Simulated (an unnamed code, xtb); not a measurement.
# C4H3F3N2: which of two isomers lies lower

Structure X is `FC(F)(F)c1ncc[nH]1`, a singlet and structure Y is `FC(F)(F)c1cnc[nH]1`, a singlet. Both are isolated molecules in the gas phase, relaxed with PBE-D3(BJ)/def2-SVP.

Estimate E(Y) − E(X) at the level CCSD(T)/def2-SVP + ΔMP2/def2-TZVPP.

Too close to call at this level: CCSD(T)/def2-SVP + ΔMP2/def2-TZVPP gives E(Y) − E(X) = −0.94 kcal/mol.

How the difference moves with the method:

| level | geometry | E(Y) − E(X) (kcal/mol) | departure from the last row (kcal/mol) | job, with rough time for the two |
| --- | --- | --- | --- | --- |
| GFN2-xTB | GFN2-xTB | −1.63 | −0.69 | optimisation |
| HF/STO-3G | GFN2-xTB | −0.19 | +0.75 | single point, 0.72 s |
| r2SCAN-D4/def2-SVP | GFN2-xTB | +0.19 | +1.13 | single point, 7.2 s |
| PBE-D3(BJ)/def2-SVP | PBE-D3(BJ)/def2-SVP | −0.57 | +0.36 | optimisation, 1.7 min |
| HF/def2-SVP | PBE-D3(BJ)/def2-SVP | −1.57 | −0.64 | part of the CCSD(T) run |
| MP2/def2-SVP | PBE-D3(BJ)/def2-SVP | −0.22 | +0.72 | part of the CCSD(T) run |
| CCSD(T)/def2-SVP | PBE-D3(BJ)/def2-SVP | −0.84 | +0.10 | single point |
| CCSD(T)/def2-SVP + ΔMP2/def2-TZVPP | PBE-D3(BJ)/def2-SVP | −0.94 |  | single point, 3.4 min |

As drawn, both hold the same kinds of bond in the same numbers.

The largest departure from CCSD(T)/def2-SVP + ΔMP2/def2-TZVPP is that of r2SCAN-D4/def2-SVP, 1.13 kcal/mol. The last row adds to CCSD(T) the change of the MP2 difference between the two basis sets, here −0.10 kcal/mol.

With thermal terms from frequencies at re-optimised GFN2-xTB minima (ideal gas, soft modes damped towards free rotors, one conformer each, 298.15 K, 1 atm): on the last row, ΔE + ΔZPE = −0.98, ΔH = −0.94, ΔG = −1.13 kcal/mol.

The correlated steps freeze 9 core orbitals. Programs: unnamed code, xtb 6.7.1; the last row on 2 threads of Arm Neoverse V1 on a shared host.
